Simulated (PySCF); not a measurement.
fluoro(fluorosilyloxy)silane (F2H4OSi2), SMILES F[SiH2]O[SiH2]F. Atoms are numbered in the order given.

```xyz
9

Si    -1.5421     0.3402    -0.3062
F     -1.9170    -0.5924     0.9630
O      0.0000     0.0000    -0.7705
Si     1.5421    -0.3402    -0.3062
F      1.9170     0.5924     0.9630
H     -1.6495     1.7547     0.1249
H     -2.4506    -0.0074    -1.4233
H      2.4506     0.0074    -1.4233
H      1.6495    -1.7547     0.1249
```
Charge 0, spin multiplicity 1.

Coordinates come from a PBE0-D3(BJ)/def2-SVP optimisation. One conformer was computed; it need not be the lowest.

Computed with M06-2X/def2-TZVP (PySCF).

ESP charges are fitted to the potential on shells at 1.4 to 2.0 van der Waals radii. Atomic charges (e):

| atom | Mulliken | ESP fit | meta-Löwdin | IAO | Löwdin |
|---|---|---|---|---|---|
| Si1 | 0.61 | 0.62 | 1.20 | … | 0.11 |
| F2 | -0.34 | -0.27 | -0.52 | … | -0.02 |
| O3 | -0.42 | -0.41 | -0.85 | … | 0.00 |
| Si4 | 0.61 | 0.62 | 1.20 | … | 0.11 |
| F5 | -0.34 | -0.27 | -0.52 | … | -0.02 |
| H6 | -0.03 | -0.07 | -0.13 | … | -0.04 |
| H7 | -0.03 | -0.08 | -0.12 | … | -0.04 |
| H8 | -0.03 | -0.08 | -0.12 | … | -0.04 |
| H9 | -0.03 | -0.07 | -0.13 | … | -0.04 |

Complete the blanks. (Estimate from the structure and the level; the computed values follow.)


- Si1, IAO: 1.34
- F2, IAO: -0.56
- O3, IAO: -0.91
- Si4, IAO: 1.34
- F5, IAO: -0.56
- H6, IAO: -0.17
- H7, IAO: -0.16
- H8, IAO: -0.16
- H9, IAO: -0.17

Computed Mayer and Wiberg (Löwdin basis) orders of the bonds:
| bond | Mayer | Wiberg |
|---|---|---|
| Si1–F2 | 1.06 | 1.70 |
| Si1–O3 | 1.12 | 1.58 |
| O3–Si4 | 1.12 | 1.58 |
| Si4–F5 | 1.06 | 1.70 |
| Si1–H6 | 0.96 | 0.95 |
| Si1–H7 | 0.96 | 0.95 |
| Si4–H8 | 0.96 | 0.95 |
| Si4–H9 | 0.96 | 0.95 |
